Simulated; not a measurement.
Pa4+, 87 electrons, occupied as [Rn] 5f1 (the NIST ground configuration).

Method: Dirac Kohn-Sham, PBE, spin-unpolarised, spherical densities, finite nucleus; open shells fill j = l - 1/2 first; Fermi nuclear charge, rms radius 5.6995 fm; computed with a radial shooting solver on a logarithmic mesh with Libxc functionals.

Energy parts (Ry):
part                        energy
total                  -54567.8920
kinetic                 66356.0784
electron-nucleus      -140150.0683
Hartree                 20161.4801
exchange-correlation     -935.3822

Orbitals (lengths in bohr, moments of r in powers of bohr):
orbital  occ.  eigenvalue (Ry)      <r>
1s1/2       2        -8280.840  0.01388
2s1/2       2        -1542.505  0.05750
2p1/2       2        -1488.380  0.04661
2p3/2       4        -1221.954  0.05670
3s1/2       2        -389.9672   0.1496
3p1/2       2        -365.0455   0.1406
3p3/2       4        -303.8439   0.1588
3d3/2       4        -263.6825   0.1370
3d5/2       6        -251.1899   0.1424
4s1/2       2        -100.6787   0.3258
4p1/2       2        -89.42649   0.3242
4p3/2       4        -73.56119   0.3605
4d3/2       4        -55.44949   0.3578
4d5/2       6        -52.52173   0.3688
4f5/2       6        -28.74669   0.3596
4f7/2       8        -27.99186   0.3651
5s1/2       2        -24.30791   0.6827
5p1/2       2        -19.97122   0.7111
5p3/2       4        -16.27213   0.7896
5d3/2       4         -9.88906   0.8878
5d5/2       6         -9.33977   0.9156
5f5/2       1         -2.80519    1.377
5f7/2       0         -2.74268    1.404
6s1/2       2         -5.94559    1.482
6p1/2       2         -4.65418    1.633
6p3/2       4         -3.98309    1.823
6d3/2       0         -2.39820    2.356
6d5/2       0         -2.32616    2.423
7s1/2       0         -2.18653    3.103
7p1/2       0         -1.80593    3.471
7p3/2       0         -1.64312    3.764

The highest occupied level is 5f5/2 at -38.167 eV. Summed over all electrons, <r^2> = 47.42 bohr^2, which gives a Langevin (diamagnetic) susceptibility term of -37.6 x 10^-6 cm^3/mol. For comparison, the ionisation energy in NIST's Atomic Spectra Database is 44.3 eV (theoretical). In exact Kohn-Sham theory the highest level is minus the ionisation energy, but local and semilocal functionals leave it too shallow, through self-interaction and a potential that decays too fast; potentials with the right tail come closer.

Run on one thread of a shared host, so times are rough (Arm Neoverse V2): 0.2 s of CPU time, 0.2 s wall, 15 iterations on 2266 mesh points.

Beside tabulated values, note that spin-unpolarised runs miss the spin-polarisation part of the exchange energy of open shells.
